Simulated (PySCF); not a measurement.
**Electron correlation in Rn (radon, neutral)**

[Xe] 4f14 5d10 6s2 6p5 6d1, one real determinant (an excited configuration). Calculation: PySCF 2.14, in aug-cc-pwCVTZ-DK3 (11s10p8d5f1g, 125 functions); scalar relativity by spin-free X2C-1e. Frozen: [Xe] 4f14 5d10; 8 electrons correlated.

| level | correlation energy (mhartree) |
| --- | --- |
| CCSD | -137.28 |
| (T) | -4.51 |
| CCSD(T) | -141.79 |

Diagnostics: T1 = 0.0080, D1 = 0.0215, largest double amplitude 0.049.

The real determinant used has ⟨L²⟩ near 8 against 12 for a pure F term, so it mixes terms. Spin-orbit coupling, absent here, splits the open shell strongly. The outer electron is Rydberg-like, and this basis confines it to a smaller radius and binds it less than a complete one would.

Cost of the coupled-cluster step: of the order of 40 core-seconds, for 8 correlated electrons.

Iterations:

```
CC2 = 0
CCSD nocc = (np.int64(5), np.int64(3)), nmo = (86, 86)
frozen orbitals [[0, 1, 2, 3, 4, 5, 6, 7, 8, 9, 10, 11, 12, 13, 14, 15, 16, 17, 18, 19, 20, 21, 22, 23, 24, 25, 26, 27, 28, 29, 30, 31, 32, 33, 34, 35, 36, 37, 38], [0, 1, 2, 3, 4, 5, 6, 7, 8, 9, 10, 11, 12, 13, 14, 15, 16, 17, 18, 19, 20, 21, 22, 23, 24, 25, 26, 27, 28, 29, 30, 31, 32, 33, 34, 35, 36, 37, 38]]
max_cycle = 100
direct = 0
conv_tol = 1e-08
conv_tol_normt = 1e-06
diis_space = 8
diis_start_cycle = 0
Init t2, MP2 energy = -0.120580554147475
Init E_corr(UCCSD) = -0.120580554222218
cycle = 1  E_corr(UCCSD) = -0.13310888988493  dE = -0.0125283357  norm(t1,t2) = 0.0425986
cycle = 2  E_corr(UCCSD) = -0.135952440690831  dE = -0.00284355081  norm(t1,t2) = 0.0286667
cycle = 3  E_corr(UCCSD) = -0.13526117035408  dE = 0.000691270337  norm(t1,t2) = 0.0441498
cycle = 4  E_corr(UCCSD) = -0.137155605126551  dE = -0.00189443477  norm(t1,t2) = 0.0184925
cycle = 5  E_corr(UCCSD) = -0.137140616647777  dE = 1.49884788e-05  norm(t1,t2) = 0.00547366
cycle = 6  E_corr(UCCSD) = -0.137159719574954  dE = -1.91029272e-05  norm(t1,t2) = 0.00419777
cycle = 7  E_corr(UCCSD) = -0.137283947920834  dE = -0.000124228346  norm(t1,t2) = 0.00221431
cycle = 8  E_corr(UCCSD) = -0.137280791631431  dE = 3.1562894e-06  norm(t1,t2) = 0.00047909
cycle = 9  E_corr(UCCSD) = -0.137279524027272  dE = 1.26760416e-06  norm(t1,t2) = 0.000104836
cycle = 10  E_corr(UCCSD) = -0.137280030407666  dE = -5.06380394e-07  norm(t1,t2) = 2.81751e-05
cycle = 11  E_corr(UCCSD) = -0.137280019847059  dE = 1.05606068e-08  norm(t1,t2) = 8.90998e-06
cycle = 12  E_corr(UCCSD) = -0.137280008777527  dE = 1.10695319e-08  norm(t1,t2) = 2.68326e-06
cycle = 13  E_corr(UCCSD) = -0.137279986099086  dE = 2.26784415e-08  norm(t1,t2) = 9.13032e-07
cycle = 14  E_corr(UCCSD) = -0.137279981738161  dE = 4.3609247e-09  norm(t1,t2) = 8.73219e-07
UCCSD converged
E(UCCSD) = -23552.95861215475  E_corr = -0.1372799817381611
UCCSD(T) correction = -0.00450727360447564
```

The reference is one real determinant that mixes LS terms of this configuration.
